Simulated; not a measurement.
Reactions of trimethylsilanol (`C[Si](C)(C)O`).

Program: an electronic-structure code. Geometries: PBE0-D4/def2-TZVP. ΔE: electronic, gas phase. CCSD(T)/CBS is the MP2 limit (def2-TZVPP, def2-QZVPP) plus CCSD(T) − MP2 in def2-TZVPP, frozen cores. This one scheme is used for every species. Functionals use def2-TZVPP. B3LYP here is the variant with VWN-RPA as its local correlation; programs differ in this. For Li outer-core shells are correlated without core-valence functions, which leaves a few kJ/mol of doubt a bond. One conformer a species, not always the lowest.

```csv
reaction,CCSD(T)/CBS(def2) (kcal/mol)
`C[Si](C)(C)O` + `[CH3][Al-]1([Cl])[O]C=CC=[O+]1` → `C[Si](C)(C)Cl` + `[CH3][Al-]1([OH])[O]C=CC=[O+]1`,?
`C[Si](C)(C)O` + `C[Si](N)(F)P` → `C[Si](C)(O)P` + `C[Si](C)(N)F`,-0.3
`C[Si](C)(C)O` → `CO[SiH](C)C`,24.7
`C[Si](C)(C)O` + `N=C(N)[SiH2]N` → `C[Si](C)(N)O` + `C[SiH2]C(=N)N`,-2.1
`C[Si](C)(C)O` + `CC(=N)O` → `C[Si](C)(O)O` + `CC(C)=N`,-22.0
`C[Si](C)(C)O` + NH₃ → `C[Si](C)(N)O` + CH₄,-16.3
`C[Si](C)(C)O` + `O[SiH2][SiH2]F` → `C[Si](C)(O)O` + `C[SiH2][SiH2]F`,-7.2
`C[Si](C)(C)O` + `[Li][OH]` → `[Li][O][Si](C)(C)C` + H₂O,?
`C[Si](C)(C)O` + `[Li-]1[O]C=CC=[O+]1` → `[Li][O][Si](C)(C)C` + `O=C/C=C\O`,?
`C[Si](C)(C)O` + `OBF` → `C[Si](C)(C)OBF` + H₂O,-2.4
```

**Question.** Fill in the missing values. (An estimate is asked.)

**Answer.** The calculation gave: `C[Si](C)(C)O` + `[CH3][Al-]1([Cl])[O]C=CC=[O+]1` → `C[Si](C)(C)Cl` + `[CH3][Al-]1([OH])[O]C=CC=[O+]1`: +6.2 kcal/mol; `C[Si](C)(C)O` + `[Li][OH]` → `[Li][O][Si](C)(C)C` + H₂O: -9.3 kcal/mol; `C[Si](C)(C)O` + `[Li-]1[O]C=CC=[O+]1` → `[Li][O][Si](C)(C)C` + `O=C/C=C\O`: +27.9 kcal/mol.

Largest T1 diagnostic: 0.018, for `O=C/C=C\O`.

Wall-clock times of runs on species here (3 to 17 atoms): PBE0-D4/def2-TZVPP single point (25 runs), 0.2 to 13 s each on 2 to 4 threads, plus one NVIDIA H100 GPU for 5 of the runs; PBE0-D4/def2-TZVP vibrational analysis (19 runs), 0.8 s to 4.8 min each on 2 to 4 threads, plus one NVIDIA H100 GPU for 4 of the runs. They ran on various AMD EPYC, Arm Neoverse and Intel Xeon processors (where recorded). Some hosts and some GPUs were shared, so the times are rough. The program was a development build.
